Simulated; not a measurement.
Consider the silylene formation by 1,1-elimination: `BCC(O)[SiH3]` → `BCCO` + `[SiH2]`.

Calculated with an electronic-structure code (gas phase, PBE0-D4/def2-TZVP geometries, no zero-point term in ΔE). CCSD(T)/CBS is the MP2 limit (def2-TZVPP, def2-QZVPP) plus CCSD(T) − MP2 in def2-TZVPP, frozen cores. This one scheme is used for every species. DFT in def2-TZVPP. B3LYP here is the variant with VWN-RPA as its local correlation; programs differ in this. One conformer a species, not always the lowest.

| level | ΔE (kcal/mol) | difference from CCSD(T)/CBS |
| --- | --- | --- |
| r2SCAN-D4 | 56.0 | 4.5 |
| PBE0-D4 | 53.8 | 2.3 |
| ωB97X-V | 53.8 | 2.3 |
| ωB97M-V | 50.5 | -1.0 |
| B2PLYP | 49.7 | -1.8 |
| r2SCAN | 55.4 | 3.9 |
| PBE0 | 51.7 | 0.2 |
| B3LYP | 46.5 | -5.0 |
| HF/def2-TZVPP | 44.6 | -6.9 |
| MP2/def2-TZVPP | 54.5 | 3.0 |
| SCS-MP2/def2-TZVPP | 51.5 | 0.0 |
| CCSD(T)/def2-TZVPP | 49.8 | -1.7 |
| HF/def2-QZVPP | 44.7 | -6.8 |
| SCS-MP2/def2-QZVPP | 52.5 | 1.0 |
| MP2/CBS(def2) | 56.2 | 4.7 |
| CCSD/CBS(def2) | 50.0 | -1.5 |
| CCSD(T)/CBS | 51.5 | 0 |

Largest T1 diagnostic among the species: 0.014.

The D4 term adds +3.9 kcal/mol with B3LYP and +2.1 kcal/mol with PBE0; it sums over pairs of atoms, weighted by their polarisabilities, and B3LYP, whose exchange is more repulsive, gets the larger term. From PBE to PBE0 (25 % exact exchange), in def2-TZVPP and without D4, ΔE moves by +1.5 kcal/mol.

CCSD(T)/CBS has its own doubt, a few kJ/mol and more with outer-core shells, so smaller differences from it don't rank the levels.

Wall-clock times of runs on species here (3 to 14 atoms): PBE0-D4/def2-TZVPP single point (3 runs), 0.25 to 4.5 s each; r2SCAN-D4/def2-TZVPP single point (3 runs), 0.55 to 7.5 s each; PBE0-D4/def2-TZVP relaxation (3 runs), 1.3 to 43 s each; CCSD(T)/def2-TZVPP single point (3 runs), 0.35 s to 5.7 min each. They ran on 2 to 4 threads of Arm Neoverse V1 or Intel Xeon 6975P-C (where recorded). Some hosts were shared, so the times are rough. The program was a development build.
